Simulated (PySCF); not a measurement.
Isomers of C5H11NSi2.

All values: PBE0/pcSseg-1 (PySCF) at GFN2-xTB geometries, gas phase, one conformer each.

(1) Rank by HOMO–LUMO gap, highest first.
A. `[H]/[N:1]=[C:2](\[CH2:3][SiH3:4])[CH2:5][C:6]#[C:7][SiH3:8]` with N1–C2–C3–Si4 -92°, N1–C2–C5–C6 -122°
B. `[CH3:1][CH2:2][Si@@H:3]1[CH2:4][SiH2:5][C@@H:6]1[C:7]#[N:8]` with C1–C2–Si3–C4 46°, C2–Si3–C4–Si5 -106°, Si3–C4–Si5–C6 -9°, C4–Si5–C6–C7 131°, C2–Si3–C6–Si5 106°
C. `[CH3:1]/[CH:2]=[CH:3]\[Si@@H:4]1[CH:5]=[CH:6][SiH2:7][NH:8]1` with C2–C3–Si4–C5 55°
D. `[CH2:1]=[CH:2][SiH2:3][N:4]([SiH3:5])[C:6]1=[CH:7][CH2:8]1` with C1–C2–Si3–N4 -4°, C2–Si3–N4–Si5 91°, Si3–N4–C6–C7 172°
E. `[N:1]#[C:2][C@H:3]1[CH2:4][Si@H:5]([CH2:6][SiH3:7])[CH2:8]1` with C4–Si5–C6–Si7 70°
F. `[CH3:1][NH:2][SiH:3]1[CH:4]=[CH:5][SiH2:6][CH:7]=[CH:8]1` with C1–N2–Si3–C4 -174°, N2–Si3–C4–C5 -145°, C4–C5–Si6–C7 16°, C5–Si6–C7–C8 -18°, N2–Si3–C8–C7 137°

(2) Rank by dipole moment, highest first.
A. `[CH3:1][CH2:2][Si@@H:3]1[CH2:4][SiH2:5][C@@H:6]1[C:7]#[N:8]` with C1–C2–Si3–C4 46°, C2–Si3–C4–Si5 -106°, Si3–C4–Si5–C6 -9°, C4–Si5–C6–C7 131°, C2–Si3–C6–Si5 106°
B. `[N:1]#[C:2][CH2:3]/[C:4](=[CH:5]/[SiH3:6])[CH2:7][SiH3:8]` with C2–C3–C4–C5 -115°, C3–C4–C7–Si8 81°
C. `[H]/[N:1]=[C:2](\[CH2:3][SiH3:4])[CH2:5][C:6]#[C:7][SiH3:8]` with N1–C2–C3–Si4 -92°, N1–C2–C5–C6 -122°
D. `[CH:1]#[C:2][CH2:3][C@@H:4]1[CH2:5][SiH2:6][Si@H:7]1[NH2:8]` with C2–C3–C4–C5 -63°, Si6–Si7–N8–H 45° and -93°, C3–C4–C5–Si6 -141°, C4–C5–Si6–Si7 13°, C5–Si6–Si7–N8 -116°, C3–C4–Si7–Si6 136°
E. `[CH2:1]=[CH:2][CH2:3][CH2:4][SiH2:5][SiH2:6][C:7]#[N:8]` with C1–C2–C3–C4 -120°, C2–C3–C4–Si5 58°, C3–C4–Si5–Si6 52°, C4–Si5–Si6–C7 20°
F. `[CH2:1]=[CH:2][SiH2:3][N:4]([SiH3:5])[C:6]1=[CH:7][CH2:8]1` with C1–C2–Si3–N4 -4°, C2–Si3–N4–Si5 91°, Si3–N4–C6–C7 172°

(3) Rank by LUMO energy, lowest first.
A. `[N:1]#[C:2][C@H:3]1[CH2:4][Si@H:5]([CH2:6][SiH3:7])[CH2:8]1` with C4–Si5–C6–Si7 70°
B. `[H]/[N:1]=[C:2](\[CH2:3][SiH3:4])[CH2:5][C:6]#[C:7][SiH3:8]` with N1–C2–C3–Si4 -92°, N1–C2–C5–C6 -122°
C. `[CH3:1]/[CH:2]=[CH:3]\[Si@@H:4]1[CH:5]=[CH:6][SiH2:7][NH:8]1` with C2–C3–Si4–C5 55°
D. `[CH3:1][NH:2][SiH:3]1[CH:4]=[CH:5][SiH2:6][CH:7]=[CH:8]1` with C1–N2–Si3–C4 -174°, N2–Si3–C4–C5 -145°, C4–C5–Si6–C7 16°, C5–Si6–C7–C8 -18°, N2–Si3–C8–C7 137°

## Answers

(1) E (8.21 eV), B (7.50 eV), A (7.01 eV), C (6.46 eV), F (5.74 eV), D (5.62 eV).

(2) A (4.53 D), E (3.53 D), B (3.35 D), C (2.11 D), D (1.85 D), F (1.28 D).

(3) D (-0.88 eV), C (-0.54 eV), B (-0.36 eV), A (-0.07 eV).

All values together:

```json
{"SMILES": "C=C[SiH2]N([SiH3])C1=CC1", "μ (D)": "1.28", "HOMO (eV)": "-6.04", "LUMO (eV)": "-0.42", "lowest IAO charge (e)": "-0.702 (N)", "highest IAO charge (e)": "+0.893 (Si)", "lowest Hirshfeld charge (e)": "-0.224 (N)", "highest Hirshfeld charge (e)": "+0.380 (Si)"}
{"SMILES": "C#CC[C@@H]1C[SiH2][Si@H]1N", "μ (D)": "1.85", "HOMO (eV)": "-6.78", "LUMO (eV)": "-0.28", "lowest IAO charge (e)": "-0.821 (N)", "highest IAO charge (e)": "+0.743 (Si)", "lowest Hirshfeld charge (e)": "-0.314 (N)", "highest Hirshfeld charge (e)": "+0.302 (Si)"}
{"SMILES": "[H]/N=C(\\C[SiH3])CC#C[SiH3]", "μ (D)": "2.11", "HOMO (eV)": "-7.36", "LUMO (eV)": "-0.36", "lowest IAO charge (e)": "-0.573 (C)", "highest IAO charge (e)": "+0.635 (Si)", "lowest Hirshfeld charge (e)": "-0.241 (N)", "highest Hirshfeld charge (e)": "+0.335 (Si)"}
{"SMILES": "N#CC/C=C\\C[SiH2][SiH3]", "μ (D)": "3.77", "HOMO (eV)": "-7.48", "LUMO (eV)": "-0.42", "lowest IAO charge (e)": "-0.528 (C)", "highest IAO charge (e)": "+0.459 (Si)", "lowest Hirshfeld charge (e)": "-0.235 (N)", "highest Hirshfeld charge (e)": "+0.254 (Si)"}
{"SMILES": "CN[SiH]1C=C[SiH2]C=C1", "μ (D)": "1.38", "HOMO (eV)": "-6.62", "LUMO (eV)": "-0.88", "lowest IAO charge (e)": "-0.673 (N)", "highest IAO charge (e)": "+1.008 (Si)", "lowest Hirshfeld charge (e)": "-0.247 (N)", "highest Hirshfeld charge (e)": "+0.373 (Si)"}
{"SMILES": "C=CCC[SiH2][SiH2]C#N", "μ (D)": "3.53", "HOMO (eV)": "-7.76", "LUMO (eV)": "-0.78", "lowest IAO charge (e)": "-0.515 (C)", "highest IAO charge (e)": "+0.461 (Si)", "lowest Hirshfeld charge (e)": "-0.202 (N)", "highest Hirshfeld charge (e)": "+0.288 (Si)"}
{"SMILES": "N#C[C@H]1C[Si@H](C[SiH3])C1", "μ (D)": "4.79", "HOMO (eV)": "-8.27", "LUMO (eV)": "-0.07", "lowest IAO charge (e)": "-0.826 (C)", "highest IAO charge (e)": "+0.903 (Si)", "lowest Hirshfeld charge (e)": "-0.245 (C)", "highest Hirshfeld charge (e)": "+0.384 (Si)"}
{"SMILES": "N#CC/C(=C/[SiH3])C[SiH3]", "μ (D)": "3.35", "HOMO (eV)": "-7.65", "LUMO (eV)": "-0.90", "lowest IAO charge (e)": "-0.541 (C)", "highest IAO charge (e)": "+0.609 (Si)", "lowest Hirshfeld charge (e)": "-0.228 (N)", "highest Hirshfeld charge (e)": "+0.324 (Si)"}
{"SMILES": "C/C=C\\[Si@@H]1C=C[SiH2]N1", "μ (D)": "1.07", "HOMO (eV)": "-7.00", "LUMO (eV)": "-0.54", "lowest IAO charge (e)": "-0.945 (N)", "highest IAO charge (e)": "+0.999 (Si)", "lowest Hirshfeld charge (e)": "-0.334 (N)", "highest Hirshfeld charge (e)": "+0.382 (Si)"}
{"SMILES": "CC[Si@@H]1C[SiH2][C@@H]1C#N", "μ (D)": "4.53", "HOMO (eV)": "-7.91", "LUMO (eV)": "-0.41", "lowest IAO charge (e)": "-0.836 (C)", "highest IAO charge (e)": "+0.928 (Si)", "lowest Hirshfeld charge (e)": "-0.258 (N)", "highest Hirshfeld charge (e)": "+0.393 (Si)"}
```

Conformers: `[CH2:1]=[CH:2][SiH2:3][N:4]([SiH3:5])[C:6]1=[CH:7][CH2:8]1` with C1–C2–Si3–N4 -4°, C2–Si3–N4–Si5 91°, Si3–N4–C6–C7 172°; `[CH:1]#[C:2][CH2:3][C@@H:4]1[CH2:5][SiH2:6][Si@H:7]1[NH2:8]` with C2–C3–C4–C5 -63°, Si6–Si7–N8–H 45° and -93°, C3–C4–C5–Si6 -141°, C4–C5–Si6–Si7 13°, C5–Si6–Si7–N8 -116°, C3–C4–Si7–Si6 136°; `[H]/[N:1]=[C:2](\[CH2:3][SiH3:4])[CH2:5][C:6]#[C:7][SiH3:8]` with N1–C2–C3–Si4 -92°, N1–C2–C5–C6 -122°; `[N:1]#[C:2][CH2:3]/[CH:4]=[CH:5]\[CH2:6][SiH2:7][SiH3:8]` with C2–C3–C4–C5 -85°, C4–C5–C6–Si7 -91°, C5–C6–Si7–Si8 -55°; `[CH3:1][NH:2][SiH:3]1[CH:4]=[CH:5][SiH2:6][CH:7]=[CH:8]1` with C1–N2–Si3–C4 -174°, N2–Si3–C4–C5 -145°, C4–C5–Si6–C7 16°, C5–Si6–C7–C8 -18°, N2–Si3–C8–C7 137°; `[CH2:1]=[CH:2][CH2:3][CH2:4][SiH2:5][SiH2:6][C:7]#[N:8]` with C1–C2–C3–C4 -120°, C2–C3–C4–Si5 58°, C3–C4–Si5–Si6 52°, C4–Si5–Si6–C7 20°; `[N:1]#[C:2][C@H:3]1[CH2:4][Si@H:5]([CH2:6][SiH3:7])[CH2:8]1` with C4–Si5–C6–Si7 70°; `[N:1]#[C:2][CH2:3]/[C:4](=[CH:5]/[SiH3:6])[CH2:7][SiH3:8]` with C2–C3–C4–C5 -115°, C3–C4–C7–Si8 81°; `[CH3:1]/[CH:2]=[CH:3]\[Si@@H:4]1[CH:5]=[CH:6][SiH2:7][NH:8]1` with C2–C3–Si4–C5 55°; `[CH3:1][CH2:2][Si@@H:3]1[CH2:4][SiH2:5][C@@H:6]1[C:7]#[N:8]` with C1–C2–Si3–C4 46°, C2–Si3–C4–Si5 -106°, Si3–C4–Si5–C6 -9°, C4–Si5–C6–C7 131°, C2–Si3–C6–Si5 106°.

Timing: 10 timed runs behind this (PBE0/pcSseg-1 NMR shielding; inputs of 19 atoms) took 21 s to 2 min of wall time each (median 51 s), on one thread of various AMD EPYC, Arm Neoverse and Intel Xeon processors (where recorded). Some hosts were shared with other jobs, which can slow a run.
